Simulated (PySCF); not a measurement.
Property card for `CN(C)C1[N](C)[In]([CH3])([CH3])<-[N]=1C` (InMe2(guanMe))

Species: InMe2(guanMe), C₇H₁₈InN₃.
Bonds: In1–C2, In1–C6, In1–N10, In1–N16, N10–C11, N10–C12, C12–N13, C12–N16, N13–C14, N13–C15, N16–C17. Hydrogens: H3, H4, H5 on C2; H7, H8, H9 on C6; H18, H19, H20 on C11; H21, H22, H23 on C14; H24, H25, H26 on C15; H27, H28, H29 on C17.

**PBE0-D3(BJ)/def2-SVP geometry optimisation, gas phase, def2 core potentials past Kr (PySCF)**

```
Point group                  : C2
Rotational constants A, B, C : 1.228, 0.480, 0.434 GHz
```

From PBE0/def2-SVPD ground state and vertical TDDFT (core frozen in the response) (PySCF):

```
Dipole moment                                          : 2.77 D
HOMO energy                                            : -5.96 eV
LUMO energy                                            : 0.01 eV
HOMO–LUMO gap                                          : 5.97 eV
Lowest singlet excitation                              : 5.04 eV (246 nm, f = 0.000)
Strongest line among the 10 lowest singlet transitions : S9 at 6.22 eV (199 nm, f = 0.193)
Lowest triplet excitation (Tamm–Dancoff)               : 4.57 eV
Static isotropic polarisability                        : 150.3 au
```

From KT2/pcSseg-1 (def2-TZVP on In) ground state and GIAO shieldings (PySCF):

```
13C chemical shifts (computed TMS as zero) by class         : 164.0 (C12), 39.9 (C14/C15), 37.5 (C11/C17), -8.9 (C2/C6) ppm
1H chemical shifts (computed TMS as zero) by class          : 2.85 (H21/H22/H23/H24/H25/H26), 2.76 (H18/H19/H20/H27/H28/H29), -0.11 (H3/H4/H5/H7/H8/H9) ppm
Isotropic shieldings of nuclei other than C and H, by class : 132 (N10/N16), 192 (N13) ppm
```

Monoisotopic mass (most abundant isotopes): 259.0540 u.

S1 lies 0.93 eV below the HOMO–LUMO gap; its leading configuration is HOMO→LUMO, weight 0.97. The rotational constants make it an asymmetric top with κ = (2B − A − C)/(A − C) = -0.89, nearer the prolate limit (−1). The principal polarisabilities are 132.9, 149.0 and 169.0 au; their mean is the isotropic value. The polarisability is 22.27 Å³ as a volume (1 au = 0.148185 Å³). In atomic units the dipole is 1.09 e·bohr (1 au = 2.5417 D).

One conformer (not necessarily the lowest) at the PBE0-D3(BJ)/def2-SVP geometry, without solvent or vibrations. Atoms past krypton carry effective core potentials; spin–orbit coupling is left out. Atoms bound to In lack the heavy atom's spin–orbit term in their shielding, so their NMR values are less reliable. NMR classes are plain means over equivalent atoms (diastereotopic ones count apart unless rotation or inversion swaps them), as if these changed places fast; in this geometry the members of some classes differ.

For the TDDFT job (PBE0/def2-SVPD), the run took 2.6 min wall, 5.7 min CPU (with the writing of density and orbital grids) on 2 threads of an Intel Xeon Platinum 8259CL at 2.50 GHz (shared host), and the process peaked at 2.7 GiB of memory.
